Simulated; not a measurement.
The same group exchange along the group B, Al, Ga.

Gas-phase electronic energies from the program, PBE0-D4/def2-TZVP geometries. CCSD(T)/CBS adds triple-zeta CCSD(T) − MP2 to the extrapolated MP2 energy (def2 sets, frozen cores). Functionals use def2-TZVPP. For Ga outer-core shells are correlated without core-valence functions, which leaves a few kJ/mol of doubt a bond. Scalar relativity is left out up to krypton. One conformer a species, not always the lowest.

| reaction | CCSD/CBS(def2) (kcal/mol) | PBE-D4 (kcal/mol) | B2PLYP (kcal/mol) | HF/CBS(def2) (kcal/mol) | CCSD(T)/CBS(def2) (kcal/mol) |
| --- | --- | --- | --- | --- | --- |
| `CC(C)B(O)O` + `CCCN` → `CCCCN` + `CCB(O)O` | -0.4 | -0.3 | -0.4 | -0.6 | -0.2 |
| `C[CH](C)[Al]([OH])[OH]` + `CCCN` → `CCCCN` + `C[CH2][Al]([OH])[OH]` | -1.9 | -1.4 | -1.7 | -2.1 | -1.8 |
| `C[CH](C)[Ga]([OH])[OH]` + `CCCN` → `CCCCN` + `C[CH2][Ga]([OH])[OH]` | -0.5 | -0.1 | -0.5 | -1.2 | -0.3 |

Largest T1 diagnostic: 0.013, for `C[CH2][Ga]([OH])[OH]`.

Wall-clock times of runs on species here: PBE0-D4/def2-TZVP vibrational analysis (4 runs), 1.7 to 4.5 min each. They ran on 4 threads of various Arm Neoverse and Intel Xeon processors. Shared hosts; development build.
